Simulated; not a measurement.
Results of a calculation; reference values are marked as such.
Species: Ni+. Configuration: [Ar] 3d9 (the NIST ground configuration).

Code: a radial shooting solver on a logarithmic mesh with Libxc functionals. Model: scalar-relativistic Kohn-Sham, r2SCAN, spin-unpolarised, spherical densities, finite nucleus; meta-GGA in the generalised Kohn-Sham scheme; Fermi nuclear charge, rms radius 3.7757 fm.

Energy parts (hartree):
total: -1520.53247
kinetic: 1541.66584
electron-nucleus: -3646.27876
Hartree: 647.62721
exchange-correlation: -63.54676

Orbitals (lengths in bohr, moments of r in powers of bohr):
orbital  occ.  eigenvalue (hartree)     <r^2>      <r>
1s          2             -302.8817  0.003938  0.05410
2s          2             -36.53491   0.07056   0.2445
2p          6             -31.38398   0.05684   0.2152
3s          2              -4.33062    0.6393   0.7437
3p          6              -2.82466    0.7300   0.7858
3d          9              -0.47382     1.553    1.065

The highest occupied level is 3d at -12.893 eV. Summed over all electrons, <r^2> = 20.13 bohr^2, which gives a Langevin (diamagnetic) susceptibility term of -15.9 x 10^-6 cm^3/mol.

Run time: the calculation behind this needed 0.12 s (wall time) on one thread (processor not recorded).
